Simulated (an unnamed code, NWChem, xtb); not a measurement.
Ligand exchange: B(CH3)2(NH2) + SiH3(InH2) → B(CH3)2(SiH3) + InH2(NH2)

Gas-phase species: B(CH3)2(NH2), singlet; SiH3(InH2), singlet; B(CH3)2(SiH3), singlet; InH2(NH2), singlet. The partners trade NH2 for SiH3: B–NH2 and In–SiH3 bonds give way to B–SiH3 and In–NH2.

Shapes, held fixed at every level: PBE0-D4/def2-TZVP. Programs: unnamed code, xtb 6.7.1. Electronic energies: no zero-point or thermal term.

**Question.** Estimate ΔE of this reaction.

**Answer.** The highest level, CCSD(T)/def2-TZVPP, gives ΔE = +161.0 kJ/mol; the levels span +161.0 to +180.8. The column of differences is taken from that level and isn't an error. No measured value is set beside it here. For atoms past krypton def2 sets carry core potentials with scalar relativity. Outer-core shells of In are correlated, in sets that cover them unevenly.

```tsv
level	kind	ΔE (kJ/mol)	less CCSD(T)/def2-TZVPP
GFN2-xTB	semi-empirical	+170.6	+9.6
PBE-D4/def2-TZVPP	GGA	+161.3	+0.3
BHLYP-D4/def2-TZVPP	global hybrid	+168.7	+7.7
MP2/def2-SVP	perturbation theory	+177.6	+16.6
MP2/def2-TZVPP	perturbation theory	+161.5	+0.5
CCSD(T)/def2-SVP	coupled cluster or CI	+179.2	+18.2
CCSD/def2-SVP	coupled cluster or CI	+180.8	+19.8
CCSD/def2-TZVPP	coupled cluster or CI	+163.1	+2.1
CCSD(T)/def2-TZVPP	coupled cluster or CI	+161.0	0.0
```

The unnamed code was a development build.
